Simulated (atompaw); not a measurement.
Building the PAW (atompaw) potential for Eu (Z = 63) (LDA (PW92), scalar-relativistic).

atompaw 4.2.0.5 was run on this input:

```
Eu 63
LDA-PW scalarrelativistic loggrid 2001 logderivrange -5 5 251
6 6 5 4 0 0
6 1 0
5 2 0
4 3 7
0 0 0
c
c
c
c
v
v
c
c
c
v
v
c
c
v
v
3
3.00 2.55 2.00 2.00
n
n
y
0.3
n
y
0.1
n
custom polynom vanderbiltortho sinc
4 0.5 troulliermartins
1.65
3.00
1.85
3.00
3.00
3.00
1.45
1.45
PWSCFOUT
UPFDX 0.0125d0 UPFXMIN -7.d0 UPFZMESH 63.d0
END
```

Command:

```bash
atompaw < Eu.input > Eu.log
```

The program printed (summary file):

```
Completed calculations for Eu (AE)

 Exchange-correlation type: LDA, Perdew-Wang correlation

 Radial integration grid is logarithmic
 r0 =   1.0731559E-04 h =   6.7608823E-03   n =      2001 rmax =   8.0000000E+01

 Scalar relativistic calculation

 AEatom converged in 109 iterations
   nz     =  63.00
   delta  =       3.987954017230E-15

 All Electron Orbital energies:
  n  l      occupancy      energy
  1  0      2.0000000E+00 -3.5518307E+03
  2  0      2.0000000E+00 -5.8333474E+02
  3  0      2.0000000E+00 -1.2832544E+02
  4  0      2.0000000E+00 -2.5437060E+01
  5  0      2.0000000E+00 -3.2924356E+00
  6  0      2.0000000E+00 -2.7672421E-01
  2  1      6.0000000E+00 -5.1995462E+02
  3  1      6.0000000E+00 -1.0860161E+02
  4  1      6.0000000E+00 -1.8944898E+01
  5  1      6.0000000E+00 -1.7548732E+00
  6  1      0.0000000E+00 -9.1423972E-02
  3  2      1.0000000E+01 -8.2174682E+01
  4  2      1.0000000E+01 -9.9000239E+00
  5  2      0.0000000E+00 -1.2590855E-01
  4  3      7.0000000E+00 -2.1454755E-01

 Total energy
   Total                    :   -21673.36237502245422

 ---
 Completed calculations for Eu (SC)

 Exchange-correlation type: LDA, Perdew-Wang correlation

 Radial integration grid is logarithmic
 r0 =   1.0731559E-04 h =   6.7608823E-03   n =      2001 rmax =   8.0000000E+01

 Scalar relativistic calculation

 SCatom converged in   4 iterations
   nz     =  63.00
   delta  =       3.207167406066E-15

 Valence Electron Orbital energies:
  n  l      occupancy      energy
   5  0      2.0000000E+00 -3.2924356E+00
   6  0      2.0000000E+00 -2.7672421E-01
   5  1      6.0000000E+00 -1.7548732E+00
   6  1      0.0000000E+00 -9.1423972E-02
   5  2      0.0000000E+00 -1.2590855E-01
   4  3      7.0000000E+00 -2.1454755E-01

 Total energy
   Total                    :   -21673.36237502115910
   Valence                  :     -627.21426289181295

 PAW parameters:
       lmax =            3
         rc =    3.0130849334651644
        irc =         1516
   rc_shape =    2.5617663454677957
    rc_vloc =    2.0083102418281773
    rc_core =    2.0083102418281773
   Vloc: Norm-conserving Troullier-Martins with l= 4;e=   5.0000E-01
   Projector type: polynomial pseudization + Vanderbilt ortho.
   Sinc^2 compensation charge shape zeroed at   2.5618E+00

 Number of basis functions     8
 No.   n  nodes  l      Energy         Cp coeff         Occ
  1    5    4    0   -0.3292436E+01  0.2245142E+00  0.2000000E+01
  2    6    5    0   -0.2767242E+00  0.9070799E+01  0.2000000E+01
  3    5    3    1   -0.1754873E+01  0.5800015E+00  0.6000000E+01
  4    6    4    1   -0.9142397E-01  0.5565230E+02  0.0000000E+00
  5    5    2    2   -0.1259085E+00  0.9426271E+02  0.0000000E+00
  6  999    3    2    0.3000000E+00  0.4094215E+01  0.0000000E+00
  7    4    0    3   -0.2145475E+00  0.8344859E+03  0.7000000E+01
  8  999    1    3    0.1000000E+00  0.8256319E+03  0.0000000E+00

 Eigenvalues of overlap operator (in the basis of projectors):
    1        1.97669095E-01
    2        4.72011680E-01
    3        6.02895294E-01
    4        2.34605302E+00
    5        7.80353628E+01
    6        2.46167639E+03
    7        3.11772101E+03
    8        3.00329936E+04

 Orbital leakage outside PAW augmentation regions
   orb  is_core?  %out_of_sphere
   1 0    T           0.00
   2 0    T          -0.00
   3 0    T          -0.00
   4 0    T           0.00
   5 0    F           0.42
   6 0    F          79.32
   2 1    T           0.00
   3 1    T          -0.00
   4 1    T           0.00
   5 1    F           2.56
   6 1    F          94.60
   3 2    T           0.00
   4 2    T           0.00
   5 2    F          48.03
   4 3    F           1.45

 Summary of PAW energies
   Total valence energy     :   -627.21426165229536
   Smooth energy            :      5.23699023367326
   One center               :   -632.45125188596865
   Smooth kinetic           :     52.46096942369726
   Vloc energy              :    -37.39404443927045
   Smooth exch-corr         :    -14.45291192985650
   One-center xc            :   -454.73772219017775
```

The run took about 1.9 min on one core of a shared server CPU.
